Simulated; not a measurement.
Hs3+, configuration [Rn] 5f14 6d4 7s1 (the NIST ground configuration). Calculated with a radial shooting solver on a logarithmic mesh with Libxc functionals: Dirac Kohn-Sham, Slater X-alpha with alpha = 1.048, spin-unpolarised, spherical densities, finite nucleus; open shells fill j = l - 1/2 first; Fermi nuclear charge, rms radius 5.97 fm (estimated from 0.836 A^(1/3) + 0.57 fm).

Spin-orbit splittings of the eigenvalues, e(l+1/2) - e(l-1/2), with zeta = 2 splitting/(2l+1) and mean radii in bohr:

shell  occ.  splitting (eV)  zeta (eV)  <r> j=l-1/2  <r> j=l+1/2
2p        6            8923       5948      0.03372      0.04640
3p        6            2145       1430       0.1051       0.1276
3d       10           384.8      153.9       0.1089       0.1152
4p        6           605.3      403.5       0.2388       0.2803
4d       10           102.1      40.85       0.2718       0.2831
4f       14           29.85      8.529       0.2625       0.2678
5p        6           168.8      112.6       0.4933       0.5768
5d       10           24.61      9.846       0.6143       0.6403
5f       14           4.842      1.383       0.7677       0.7863
6p        6           33.00      22.00        1.085        1.310
6d        4           2.889      1.155        1.666        1.753

The run behind this needed 0.26 s of wall time on one thread (processor not recorded).
